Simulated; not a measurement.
`C/C=C/[SiH2]N` → `C/C=N\[SiH2]C`  (isomerisation)

Program: an electronic-structure code. Geometries: PBE0-D4/def2-TZVP. ΔE: electronic, gas phase. CCSD(T)/CBS adds triple-zeta CCSD(T) − MP2 to the extrapolated MP2 energy (def2 sets, frozen cores). Double bonds are as drawn, so ΔE can hold a change between cis and trans. Functionals use def2-TZVPP. One conformer a species, not always the lowest.

Question: Is it downhill or uphill in electronic energy at CCSD(T)/CBS, and by how much? (An estimate is asked.)

Answer: The calculation gave: Uphill: ΔE = +23.1 kJ/mol.

Question: What do these levels give: revPBE-D4, r2SCANh-D4, BHLYP-D4, r2SCAN0, BHLYP, CCSD/CBS(def2)? (Best estimate.)

Answer: Computed: revPBE-D4 8.1, r2SCANh-D4 15.1, BHLYP-D4 18.0, r2SCAN0 17.7, BHLYP 18.8, CCSD/CBS(def2) 24.2 kJ/mol.

Largest T1 diagnostic among the species: 0.012.

From PBE to PBE0 (25 % exact exchange), in def2-TZVPP and without D4, ΔE moves by +4.9 kJ/mol. At CCSD(T), def2-SVP lies −14.6 kJ/mol from the extrapolated value and def2-TZVPP −4.0 kJ/mol.

Wall times of runs on species here (14 atoms): revPBE-D4/def2-TZVPP single point (2 runs), 2.6 s each; CCSD(T)/def2-TZVPP single point (2 runs), 5 to 5.1 min each. They ran on 4 threads of Arm Neoverse V1. The hosts were shared with other jobs. The program was a development build.
